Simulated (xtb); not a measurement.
xtb input (GFN2-xTB):

```bash
xtb mol.xyz --gfn 2 --ohess tight --chrg -1 --uhf 0
```
mol.xyz:
```
17

C      2.34497853    -0.05395212    -0.52855577
C      0.87933783     0.28449365    -0.65750020
C      0.12902955    -0.30277540     0.50134983
C     -1.38854731     0.05426073     0.49167058
C     -1.87877886     0.89130087     1.32519822
C     -2.18634335    -0.72748558    -0.57093389
H      2.78953341     0.43803390     0.37870025
H      2.89556602     0.36407616    -1.38814951
H      2.55709311    -1.16839721    -0.53350465
H      0.55139429    -0.22987116    -1.59173273
H      0.76942965     1.35854913    -0.73298913
H      0.23604074    -1.40106291     0.61011528
H      0.52561685     0.12203170     1.46078736
H     -2.94399207     1.16640816     1.23791603
H     -1.31331173     1.45202497     2.02535576
H     -2.10644784    -1.80753611    -0.40176908
H     -1.83285724    -0.49267268    -1.52419315
```

Output:

```
-----------------------------------------------------------
     |                   =====================                   |
     |                           x T B                           |
     |                   =====================                   |
     |                         S. Grimme                         |
     |          Mulliken Center for Theoretical Chemistry        |
     |                    University of Bonn                     |
      -----------------------------------------------------------

   xtb is free software: you can redistribute it and/or modify it under
   the terms of the GNU Lesser General Public License as published by
   the Free Software Foundation, either version 3 of the License, or
   (at your option) any later version.

   xtb is distributed in the hope that it will be useful,
   but WITHOUT ANY WARRANTY; without even the implied warranty of
   MERCHANTABILITY or FITNESS FOR A PARTICULAR PURPOSE.  See the
   GNU Lesser General Public License for more details.

   Cite this work as:
   * C. Bannwarth, E. Caldeweyher, S. Ehlert, A. Hansen, P. Pracht,
     J. Seibert, S. Spicher, S. Grimme, WIREs Comput. Mol. Sci., 2020, 11,
     e01493. DOI: 10.1002/wcms.1493

   for GFN2-xTB:
   * C. Bannwarth, S. Ehlert and S. Grimme., J. Chem. Theory Comput., 2019,
     15, 1652-1671. DOI: 10.1021/acs.jctc.8b01176
   for GFN1-xTB:
   * S. Grimme, C. Bannwarth, P. Shushkov, J. Chem. Theory Comput., 2017,
     13, 1989-2009. DOI: 10.1021/acs.jctc.7b00118
   for GFN0-xTB:
   * P. Pracht, E. Caldeweyher, S. Ehlert, S. Grimme, ChemRxiv, 2019, preprint.
     DOI: 10.26434/chemrxiv.8326202.v1
   for GFN-FF:
   * S. Spicher and S. Grimme, Angew. Chem. Int. Ed., 2020, 59, 15665-15673.
     DOI: 10.1002/anie.202004239

   for ALPB and GBSA implicit solvation:
   * S. Ehlert, M. Stahn, S. Spicher, S. Grimme, J. Chem. Theory Comput.,
     2021, 17, 4250-4261. DOI: 10.1021/acs.jctc.1c00471

   for ddCOSMO and CPCM-X implicit solvation:
   * M. Stahn, S. Ehlert, S. Grimme, J. Phys. Chem. A,
     2023, XX, XXXX-XXXX. DOI: 10.1021/acs.jpca.3c04382

   for DFT-D4:
   * E. Caldeweyher, C. Bannwarth and S. Grimme, J. Chem. Phys., 2017,
     147, 034112. DOI: 10.1063/1.4993215
   * E. Caldeweyher, S. Ehlert, A. Hansen, H. Neugebauer, S. Spicher,
     C. Bannwarth and S. Grimme, J. Chem. Phys., 2019, 150, 154122.
     DOI: 10.1063/1.5090222
   * E. Caldeweyher, J.-M. Mewes, S. Ehlert and S. Grimme, Phys. Chem. Chem. Phys.
     2020, 22, 8499-8512. DOI: 10.1039/D0CP00502A

   for sTDA-xTB:
   * S. Grimme and C. Bannwarth, J. Chem. Phys., 2016, 145, 054103.
     DOI: 10.1063/1.4959605

   in the mass-spec context:
   * V. Asgeirsson, C. Bauer and S. Grimme, Chem. Sci., 2017, 8, 4879.
[...]

           -------------------------------------------------
          |               Frequency Printout                |
           -------------------------------------------------
 projected vibrational frequencies (cm⁻¹)
eigval :       -0.00    -0.00    -0.00     0.00     0.00     0.00
eigval :       43.09    74.46    87.57   173.78   226.16   274.58
eigval :      319.95   414.20   451.76   531.85   584.45   631.47
eigval :      775.47   882.00   884.33   950.96   954.76  1039.26
eigval :     1073.91  1080.54  1111.57  1229.79  1272.16  1276.03
eigval :     1329.43  1345.42  1400.49  1434.83  1495.85  1502.28
eigval :     1513.98  1514.10  1518.70  1662.38  2892.75  2916.17
eigval :     2956.71  2968.37  2973.68  2978.28  2990.32  2997.50
eigval :     3006.41  3008.06  3022.95
 reduced masses (amu)
   1:  9.78   2: 10.02   3: 10.33   4:  8.40   5: 10.28   6: 10.02   7:  9.03   8:  2.43
   9:  7.05  10:  9.56  11:  2.01  12:  4.89  13:  8.20  14:  7.41  15:  7.06  16:  1.12
  17:  6.92  18:  4.15  19:  1.98  20:  7.99  21:  2.82  22:  7.17  23:  3.34  24:  6.04
  25:  8.93  26:  3.95  27:  7.59  28:  4.30  29:  3.66  30:  2.22  31:  7.41  32:  6.04
  33:  3.11  34:  2.16  35:  3.15  36:  1.94  37:  2.26  38:  2.80  39:  1.65  40: 11.26
  41:  1.96  42:  1.46  43:  1.96  44:  1.67  45:  1.83  46:  1.60  47:  1.87  48:  1.96
  49:  1.37  50:  1.71  51:  1.64
 IR intensities (km·mol⁻¹)
   1: 12.10   2:  7.63   3: 13.41   4:  3.48   5: 10.20   6:  2.90   7:  0.07   8:  0.08
   9:  0.24  10: 17.03  11:  0.01  12: 69.82  13:  5.37  14:  2.54  15:  3.79  16:  0.04
  17:  0.06  18:  3.19  19:  2.97  20:  3.61  21:  0.34  22:  5.82  23:  6.38  24:  0.48
  25:  4.76  26:  6.94  27:  1.06  28:  5.17  29: 10.01  30:  0.53  31: 15.95  32:  3.99
  33:  0.88  34:102.56  35:  7.05  36:  0.94  37:  2.10  38:  3.31  39:  0.19  40:335.31
  41: 74.33  42: 97.23  43: 13.26  44: 42.24  45:346.38  46:128.25  47:155.88  48:157.90
  49: 91.34  50: 29.76  51:363.89
 Raman intensities (Ä⁴*amu⁻¹)
   1:  0.00   2:  0.00   3:  0.00   4:  0.00   5:  0.00   6:  0.00   7:  0.00   8:  0.00
   9:  0.00  10:  0.00  11:  0.00  12:  0.00  13:  0.00  14:  0.00  15:  0.00  16:  0.00
  17:  0.00  18:  0.00  19:  0.00  20:  0.00  21:  0.00  22:  0.00  23:  0.00  24:  0.00
  25:  0.00  26:  0.00  27:  0.00  28:  0.00  29:  0.00  30:  0.00  31:  0.00  32:  0.00
  33:  0.00  34:  0.00  35:  0.00  36:  0.00  37:  0.00  38:  0.00  39:  0.00  40:  0.00
  41:  0.00  42:  0.00  43:  0.00  44:  0.00  45:  0.00  46:  0.00  47:  0.00  48:  0.00
  49:  0.00  50:  0.00  51:  0.00
 output can be read by thermo (or use thermo option).
 writing <g98.out> molden fake output.
 recommended (thermochemical) frequency scaling factor: 1.0
           -------------------------------------------------
          |             Thermodynamic Functions             |
           -------------------------------------------------

c1  symmetry found (for desy threshold:  0.10E+00) used in thermo

          ...................................................
          :                      SETUP                      :
          :.................................................:
          :  # frequencies                          45      :
          :  # imaginary freq.                       0      :
          :  linear?                             false      :
          :  only rotor calc.                    false      :
          :  symmetry                               c1      :
          :  rotational number                       1      :
          :  scaling factor                  1.0000000      :
          :  rotor cutoff                   50.0000000 cm⁻¹ :
          :  imag. cutoff                  -20.0000000 cm⁻¹ :
          :.................................................:

    mode    ω/cm⁻¹     T·S(HO)/kcal·mol⁻¹    T·S(FR)/kcal·mol⁻¹   T·S(vib)
   ------------------------------------------------------------------------
       1     43.09    -1.52407 ( 35.55%)    -1.10007 ( 64.45%)    -1.25080
       2     74.46    -1.20210 ( 83.10%)    -0.93826 ( 16.90%)    -1.15752
Note: The following floating-point exceptions are signalling: IEEE_UNDERFLOW_FLAG IEEE_DENORMAL
normal termination of xtb
       3     87.57    -1.10723 ( 90.39%)    -0.89027 (  9.61%)    -1.08639
       4    173.78    -0.71382 ( 99.32%)    -0.68736 (  0.68%)    -0.71364
       5    226.16    -0.56924 ( 99.76%)    -0.60936 (  0.24%)    -0.56934
       6    274.58    -0.46727 ( 99.89%)    -0.55190 (  0.11%)    -0.46736
   ------------------------------------------------------------------------

   temp. (K)  partition function   enthalpy   heat capacity  entropy
                                   cal/mol     cal/K/mol   cal/K/mol   J/K/mol
 298.15  VIB   414.                 3724.681     23.227     23.334
         ROT  0.181E+06              888.752      2.981     27.038
         INT  0.750E+08             4613.433     26.208     50.372
         TR   0.734E+27             1481.254      4.968     39.150
         TOT                        6094.6871    31.1763    89.5221   374.5603

       T/K    H(0)-H(T)+PV         H(T)/Eh          T*S/Eh         G(T)/Eh
   ------------------------------------------------------------------------
    298.15    0.971250E-02    0.154998E+00    0.425348E-01    0.112463E+00
   ------------------------------------------------------------------------

         :::::::::::::::::::::::::::::::::::::::::::::::::::::
         ::                  THERMODYNAMIC                  ::
         :::::::::::::::::::::::::::::::::::::::::::::::::::::
         :: total free energy         -18.437598467277 Eh   ::
         ::.................................................::
         :: total energy              -18.550061164645 Eh   ::
         :: zero point energy           0.145285012277 Eh   ::
         :: G(RRHO) w/o ZPVE           -0.032822314909 Eh   ::
         :: G(RRHO) contrib.            0.112462697368 Eh   ::
         :::::::::::::::::::::::::::::::::::::::::::::::::::::

optimized geometry written to: xtbopt.xyz

           -------------------------------------------------
          | TOTAL ENERGY              -18.550061164645 Eh   |
          | TOTAL ENTHALPY            -18.395063650177 Eh   |
          | TOTAL FREE ENERGY         -18.437598467277 Eh   |
          | GRADIENT NORM               0.000158338403 Eh/α |
          | HOMO-LUMO GAP               3.762161809284 eV   |
           -------------------------------------------------

------------------------------------------------------------------------
------------------------------------------------------------------------
 total:
 SCF:
 ANC optimizer:
 analytical hessian:
```
